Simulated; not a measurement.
Values are calculated unless marked as measured or tabulated.
Minus the highest occupied eigenvalue as an estimate of the ionisation energy, Tc20+ to Tc39+. The LB94 potential has the -1/r tail that LDA and GGA lack but no energy functional. Level of theory: non-relativistic Kohn-Sham, LB94 model potential, spin-polarised, spherical densities, point nucleus; open shells are filled with parallel spins first (spin-orbit coupling, left out, can overturn this in heavy ions); relativity is left out, which matters for an element this heavy (a radial shooting solver on a logarithmic mesh with Libxc functionals).

species,configuration,HOMO,-e(HOMO) (eV),<r> (bohr),"IE, NIST (eV)",kind
Tc20+,[Ar] 3d5,3d up,900.65,0.354,904,theory
Tc21+,[Ar] 3d4,3d up,963.04,0.349,968,theory
Tc22+,[Ar] 3d3,3d up,1026.8,0.343,1032,theory
Tc23+,[Ar] 3d2,3d up,1092.0,0.338,1102,theory
Tc24+,[Ar] 3d1,3d up,1158.4,0.332,1166,theory
Tc25+,[Ar],3p,1345.9,0.371,1354,semi-emp.
Tc26+,[Ne] 3s2 3p5,3p down,1406.9,0.367,1412,semi-emp.
Tc27+,[Ne] 3s2 3p4,3p down,1468.4,0.363,1480,semi-emp.
Tc28+,[Ne] 3s2 3p3,3p up,1540.5,0.360,1559,semi-emp.
Tc29+,[Ne] 3s2 3p2,3p up,1604.1,0.357,1638,semi-emp.
Tc30+,[Ne] 3s2 3p1,3p up,1668.3,0.353,1689,semi-emp.
Tc31+,[Ne] 3s2,3s,1798.7,0.366,1838,semi-emp.
Tc32+,[Ne] 3s1,3s up,1864.5,0.363,1900.3,semi-emp.
Tc33+,[Ne],2p,4463.6,0.130,4505,semi-emp.
Tc34+,[He] 2s2 2p5,2p down,4637.0,0.128,4681,semi-emp.
Tc35+,[He] 2s2 2p4,2p down,4810.0,0.127,4874,semi-emp.
Tc36+,[He] 2s2 2p3,2p up,5029.6,0.125,5060,semi-emp.
Tc37+,[He] 2s2 2p2,2p up,5211.6,0.124,5361,semi-emp.
Tc38+,[He] 2s2 2p1,2p up,5393.1,0.123,5570,semi-emp.
Tc39+,[He] 2s2,2s,5653.1,0.145,5838,semi-emp.

Reference values: NIST Atomic Spectra Database (exp. = measured, semi-emp. = semi-empirical, theory = theoretical value adopted there). Relativity is left out here, which matters for elements this heavy. Open shells are spherical and high-spin; term and fine-structure splittings are not resolved. For the highly charged ions the gap to NIST does not measure LB94 alone. Relativity, which these runs lack, binds the s electron of Tc39+ more strongly by about 160 eV (Dirac minus Schroedinger energy of a one-electron ion with the same level; inner penetration adds to it), while NIST minus -e(HOMO) is 184.93 eV. Steps in the NIST column where removal passes from j = l + 1/2 to j = l - 1/2 have no counterpart in these runs.

Time and hardware: 20 timed runs behind this took 0.05 to 0.12 s of wall time each (median 0.09 s), on one thread (processor not recorded).
